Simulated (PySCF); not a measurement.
This PySCF input asks for the NMR shieldings of `[C@@H]1(C)C[AsH2+][AlH2-][O]1`, C3H10AlAsO; the geometry comes from GFN2-xTB.

```python
import basis_set_exchange as bse
import numpy as np
from pyscf import gto, dft
from pyscf.prop import nmr

atoms = """
C    -1.494844   -0.891639    0.668453
C    -0.646603   -0.668518   -0.579373
C     0.841634   -0.886616   -0.286460
As    1.557908    0.657160    0.730936
Al   -0.166613    2.166190   -0.960994
O    -0.804700    0.641899   -1.033414
H    -1.404986   -1.918661    1.015226
H    -2.538143   -0.678836    0.447743
H    -1.159887   -0.207776    1.452240
H    -0.979025   -1.358552   -1.371574
H     1.379718   -0.900492   -1.241160
H     1.009731   -1.840550    0.219953
H     1.315848    0.075143    2.105278
H     2.958861    0.090972    0.782618
H    -0.770824    3.159650    0.044386
H     0.894326    2.569569   -2.005267
"""
names = dict.fromkeys(["C", "As", "Al", "O", "H"], "pcSseg-1")
basis = {el: gto.basis.parse(bse.get_basis(n, elements=[el], fmt="nwchem")) for el, n in names.items()}
mol = gto.M(atom=atoms, basis=basis, charge=0, verbose=0)
mf = dft.RKS(mol, xc="PBE0")
mf.grids.level = 2
mf.grids.alignment = dft.numint.BLKSIZE   # the property module wants whole blocks of grid points
mf.conv_tol = 1e-9
mf.kernel()

calc = nmr.RKS(mf)   # GIAO
C = mf.mo_coeff
Co = C[:, mf.mo_occ > 0]
resp = mf.gen_response(singlet=True, hermi=2)
def vind(x):   # induced exchange potential for any number of trial vectors
    d = np.einsum("pi,xij,qj->xpq", C, 2 * x.reshape(-1, C.shape[1], Co.shape[1]), Co, optimize=True)
    return np.einsum("xpq,pi,qj->xij", resp(d - d.transpose(0, 2, 1)), C, Co, optimize=True).ravel()
mo1, _ = nmr.rhf.solve_mo1(calc, with_cphf=vind)
sigma = calc.kernel(mo1)
for i, s in enumerate(sigma):   # ppm
    print("%2d %-2s %9.2f" % (i, mol.atom_pure_symbol(i), np.trace(s) / 3))
```

Q: Give the expected output.

A: 
```
 0 C     158.45
 1 C     114.82
 2 C     151.35
 3 As   1772.18
 4 Al    426.42
 5 O     235.44
 6 H      30.87
 7 H      30.09
 8 H      30.77
 9 H      26.75
10 H      29.44
11 H      29.31
12 H      28.13
13 H      28.37
14 H      27.30
15 H      27.29
```

These numbers come from an equivalent density-fitted implementation of the same equations, which agrees with the script to about 0.01 ppm for H and up to a few tenths of a ppm for heavy atoms, so last digits may differ.

Relativistic effects, spin–orbit coupling among them, are left out; they matter for As and for the light atoms bonded to it.

Size and cost of the density-fitted run: 183 basis functions, 54 s wall time on 1 thread of an Arm Neoverse N1, shared host; peak memory 0.98 GiB.
